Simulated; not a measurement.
A set of 12 reactions (ligand exchange), with CCSD(T)/CBS values in kJ/mol:

```json
{"reaction": "`N[SiH2]CCl` + `O[SiH3]` → `N[SiH2]O[SiH3]` + `CCl`", "ΔE": "-129.2"}
{"reaction": "`[SiH3]C=[Se]` + `[SiH3]C#CS` → `[SiH3]C#CS[SiH3]` + `C=[Se]`", "ΔE": "-59.0"}
{"reaction": "`BC(B)O[SiH3]` + `CC(O)F` → `BOC(C)F` + `BCO[SiH3]`", "ΔE": "-119.9"}
{"reaction": "`CB[SiH2][SiH2]Cl` + PH₃ → `P[SiH2]Cl` + `CB[SiH3]`", "ΔE": "-9.3"}
{"reaction": "`O=C=NB(F)F` + `N[SiH3]` → `FB(F)N[SiH3]` + `N=C=O`", "ΔE": "-20.1"}
{"reaction": "`[SiH3]C1B[SiH2][SiH2]1` + CH₃NH₂ → `CN[SiH3]` + `B1C[SiH2][SiH2]1`", "ΔE": "-25.9"}
{"reaction": "`C=C[SiH2]BN` + `[CH3][AlH][OH]` → `[CH3][AlH][O]BN` + `C=C[SiH3]`", "ΔE": "-134.4"}
{"reaction": "`C[SiH](F)N[SiH2]O` + H–F → `C[SiH](F)N[SiH2]F` + H₂O", "ΔE": "-44.8"}
{"reaction": "`C#CC[SiH2]C` + `O[SiH2]F` → `C[SiH2]O[SiH2]F` + `C#CC`", "ΔE": "-113.2"}
{"reaction": "`C=CC(=C)[SiH3]` + `[OH][Al]([OH])[Cl]` → `[OH][Al]([Cl])[O][SiH3]` + `C=CC=C`", "ΔE": "-110.5"}
{"reaction": "`[F][Ga]([F])[SiH3]` + H₂S → `[F][Ga]([F])[SH]` + SiH₄", "ΔE": "-49.9"}
{"reaction": "`C=C(F)[SiH3]` + `CN(C)N` → `CN(C)N[SiH3]` + `C=CF`", "ΔE": "-36.5"}
```

Computed with an electronic-structure code on PBE0-D4/def2-TZVP structures; ΔE is electronic, products minus reactants. CCSD(T)/CBS adds triple-zeta CCSD(T) − MP2 to the extrapolated MP2 energy (def2 sets, frozen cores). This one scheme is used for every species. DFT in def2-TZVPP. B3LYP here is the variant with VWN-RPA as its local correlation; programs differ in this. For Ga, Se outer-core shells are correlated without core-valence functions, which leaves a few kJ/mol of doubt a bond. Scalar relativity is left out up to krypton. Each species was taken in one conformer, which may not be the lowest.

Problem. Give the mean, mean absolute and largest difference (level minus CCSD(T)/CBS, kJ/mol) for: PBE-D4, r2SCAN-D4, ωB97M-V, B2PLYP, r2SCAN, PBE0, B3LYP, MP2/def2-TZVPP, CCSD/def2-TZVPP, HF/def2-QZVPP, MP2/def2-QZVPP, SCS-MP2/def2-QZVPP, HF/CBS(def2), MP2/CBS(def2). (Best estimate.)

Solution. The calculation gave: 
```tsv
level	mean	mean absolute	largest
PBE-D4	8.1	8.1	15.6
r2SCAN-D4	0.6	1.8	4.1
ωB97M-V	-0.1	1.4	-4.9
B2PLYP	-3.5	4.5	-9.1
r2SCAN	0.3	1.9	-5.3
PBE0	3.2	3.9	7.5
B3LYP	-3.4	6.1	-13.8
MP2/def2-TZVPP	-1.5	3.0	-11.1
CCSD/def2-TZVPP	-2.3	2.8	-5.5
HF/def2-QZVPP	-15.3	16.6	-33.9
MP2/def2-QZVPP	-1.6	2.6	-8.4
SCS-MP2/def2-QZVPP	-4.0	4.4	-8.4
HF/CBS(def2)	-15.4	16.8	-34.2
MP2/CBS(def2)	-1.1	2.4	-6.7
```

The largest T1 diagnostic in the set is 0.018, for `N=C=O` (customary mark 0.02).

CCSD(T)/CBS is a level of theory with its own doubt, and the functionals carry their triple-zeta basis error, so these figures describe this set and don't rank the functionals.

Wall-clock times of runs on species here (2 to 15 atoms): PBE-D4/def2-TZVPP single point (48 runs), 0.2 to 11 s each on 2 to 4 threads, plus one NVIDIA H100 GPU for 2 of the runs; B97M-V/def2-TZVPP single point (38 runs), 0.45 to 19 s each on 2 to 4 threads, plus one NVIDIA H100 GPU for one of the runs; PBE0-D4/def2-TZVP relaxation (48 runs), 0.6 s to 4 min each on 2 to 4 threads, plus one NVIDIA H100 GPU for 3 of the runs; PBE0-D4/def2-TZVP vibrational analysis (38 runs), 0.8 s to 4.7 min each on 2 to 4 threads, plus one NVIDIA H100 GPU for one of the runs. They ran on various AMD EPYC, Arm Neoverse and Intel Xeon processors (where recorded). Some hosts and some GPUs were shared, so the times are rough. The program was a development build.
